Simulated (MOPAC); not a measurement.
Input file for MOPAC: PM3 on H5InO2 (SMILES O.[OH][InH2]), a point of a bond scan (R = 1.298 Å).

```
PM3 1SCF PRECISE CHARGE=0 THREADS=1
H5InO2

In     0.42006639 1    -0.21888565 1    -0.13916988 1
H      0.74273881 1    -1.68269452 1     0.69630060 1
H      1.37729495 1     0.96604287 1    -0.92664450 1
O     -1.56394643 1    -0.04575380 1    -0.71796469 1
H     -2.25112024 1    -1.14658824 1    -0.69594634 1
O     -0.75308330 1     1.19359115 1     1.41674237 1
H     -1.48613523 1     0.97470990 1     0.78551199 1
H     -0.60795005 1     2.14582664 1     1.37558918 1
```

Output:

```
*******************************************************************************
 **                                                                           **
 **                              MOPAC v23.2.5                                **
 **                                                                           **
 *******************************************************************************
 ** MOPAC's Digital Object Identifier: https://doi.org/10.5281/zenodo.6511958 **
 **                                                                           **
 ** Please cite the open-source release paper for use of this MOPAC version:  **
 ** J. E. Moussa and J. J. P. Stewart (2026)                                  **
 ** MOPAC: An open-source semiempirical molecular orbital program             **
 ** J. Open Source Softw., 11(119), 8025, https://doi.org/10.21105/joss.08025 **
 *******************************************************************************

                              PM3 CALCULATION RESULTS

 *******************************************************************************
 *  PM3        - The PM3 Hamiltonian to be used
 *
 *
 *
 *                 CHARGE ON SYSTEM = 0
 *
 *
 *
 *  PRECISE    - TIGHTER CRITERIA TO BE USED
 *  1SCF       - DO 1 SCF AND THEN STOP
 *  THREADS=1  - MULTI-THREADING NOT USED
 *  T=         - A TIME OF 172800.0 SECONDS REQUESTED
 *  DUMP=N     - RESTART FILE WRITTEN EVERY 7200.0 SECONDS REQUESTED
 *******************************************************************************
PM3 1SCF PRECISE CHARGE=0 THREADS=1
 H5InO2

   ATOM   CHEMICAL          X               Y               Z
  NUMBER   SYMBOL      (ANGSTROMS)     (ANGSTROMS)     (ANGSTROMS)

     1      In          0.42006639  *  -0.21888565  *  -0.13916988  *
     2       H          0.74273881  *  -1.68269452  *   0.69630060  *
     3       H          1.37729495  *   0.96604287  *  -0.92664450  *
     4       O         -1.56394643  *  -0.04575380  *  -0.71796469  *
     5       H         -2.25112024  *  -1.14658824  *  -0.69594634  *
     6       O         -0.75308330  *   1.19359115  *   1.41674237  *
     7       H         -1.48613523  *   0.97470990  *   0.78551199  *
     8       H         -0.60795005  *   2.14582664  *   1.37558918  *



          CARTESIAN COORDINATES

    NO.       ATOM           X           Y           Z

     1        In          0.4201     -0.2189     -0.1392
     2         H          0.7427     -1.6827      0.6963
     3         H          1.3773      0.9660     -0.9266
     4         O         -1.5639     -0.0458     -0.7180
     5         H         -2.2511     -1.1466     -0.6959
     6         O         -0.7531      1.1936      1.4167
     7         H         -1.4861      0.9747      0.7855
     8         H         -0.6080      2.1458      1.3756

  H: (PM3): J. J. P. STEWART, J. COMP. CHEM. 10, 209 (1989).
  O: (PM3): J. J. P. STEWART, J. COMP. CHEM. 10, 209 (1989).
 In: (PM3): J. J. P. STEWART, J. COMP. CHEM. 12, 320-341 (1991).

           Empirical Formula: H5 O2 In  =     8 atoms



      MOLECULAR POINT GROUP   :   C1


      RHF CALCULATION, NO. OF DOUBLY OCCUPIED LEVELS = 10


 -------------------------------------------------------------------------------
 PM3 1SCF PRECISE CHARGE=0 THREADS=1
 H5InO2



     1SCF WAS SPECIFIED, SO BFGS WAS NOT USED
     SCF FIELD WAS ACHIEVED


                              PM3 CALCULATION
                                                       MOPAC v23.2.5 Linux




          FINAL HEAT OF FORMATION =        -34.90908 KCAL/MOL =    -146.05961 KJ/MOL


          COSMO AREA              =        106.33 SQUARE ANGSTROMS
          COSMO VOLUME            =         88.02 CUBIC ANGSTROMS

          IONIZATION POTENTIAL    =         11.232424 EV
          HOMO LUMO ENERGIES (EV) =        -11.232 -1.849
          NO. OF FILLED LEVELS    =         10
          MOLECULAR WEIGHT        =        151.8583         POINT GROUP:  C1

          MOLECULAR DIMENSIONS (Angstroms)

            Atom       Atom       Distance
            H     8    H     5     4.22271
            H     7    H     3     3.32554
            O     4    H     2     2.89331


          SCF CALCULATIONS        =          1





   ATOM   CHEMICAL          X               Y               Z
  NUMBER   SYMBOL      (ANGSTROMS)     (ANGSTROMS)     (ANGSTROMS)

     1      In          0.42006639  *  -0.21888565  *  -0.13916988  *
     2       H          0.74273881  *  -1.68269452  *   0.69630060  *
     3       H          1.37729495  *   0.96604287  *  -0.92664450  *
     4       O         -1.56394643  *  -0.04575380  *  -0.71796469  *
     5       H         -2.25112024  *  -1.14658824  *  -0.69594634  *
     6       O         -0.75308330  *   1.19359115  *   1.41674237  *
     7       H         -1.48613523  *   0.97470990  *   0.78551199  *
     8       H         -0.60795005  *   2.14582664  *   1.37558918  *

                             CARTESIAN COORDINATES

   1   In        0.420066390    -0.218885650    -0.139169880
   2    H        0.742738810    -1.682694520     0.696300600
   3    H        1.377294950     0.966042870    -0.926644500
   4    O       -1.563946430    -0.045753800    -0.717964690
   5    H       -2.251120240    -1.146588240    -0.695946340
   6    O       -0.753083300     1.193591150     1.416742370
   7    H       -1.486135230     0.974709900     0.785511990
   8    H       -0.607950050     2.145826640     1.375589180


           Empirical Formula: H5 O2 In  =     8 atoms



      MOLECULAR POINT GROUP   :   C1


                  EIGENVALUES
 -38.76138 -32.60828 -18.99121 -16.52049 -16.15300 -14.50950 -13.68274 -12.40223
 -11.76917 -11.23242  -1.84855  -0.10948   0.68822   1.88711   2.29803   3.05150
   4.08911


              NET ATOMIC CHARGES AND DIPOLE CONTRIBUTIONS

  ATOM NO.   TYPE          CHARGE      No. of ELECS.   s-Pop       p-Pop
    1         In          -0.035306        3.0353     1.13159     1.90371
    2          H           0.044022        0.9560     0.95598
    3          H           0.042268        0.9577     0.95773
    4          O          -0.473542        6.4735     1.84493     4.62861
    5          H           0.209806        0.7902     0.79019
    6          O          -0.264878        6.2649     1.73216     4.53272
    7          H           0.261120        0.7389     0.73888
    8          H           0.216510        0.7835     0.78349
 DIPOLE           X         Y         Z       TOTAL
 POINT-CHG.     0.116     0.762     1.528     1.711
 HYBRID        -1.367     0.366    -0.262     1.439
 SUM           -1.251     1.127     1.266     2.107


          ATOMIC ORBITAL ELECTRON POPULATIONS

     Atom    s        px        py        pz
    1 In   1.13159   0.64060   0.77593   0.48717
    2  H   0.95598
    3  H   0.95773
    4  O   1.84493   1.42122   1.34893   1.85847
    5  H   0.79019
    6  O   1.73216   1.53170   1.29980   1.70122
    7  H   0.73888
    8  H   0.78349

 **********************
 *                    *
 * JOB ENDED NORMALLY *
 *                    *
 **********************




 == MOPAC DONE ==
```

The run finished.

Cost: about 0.03 core-seconds (a rough figure).
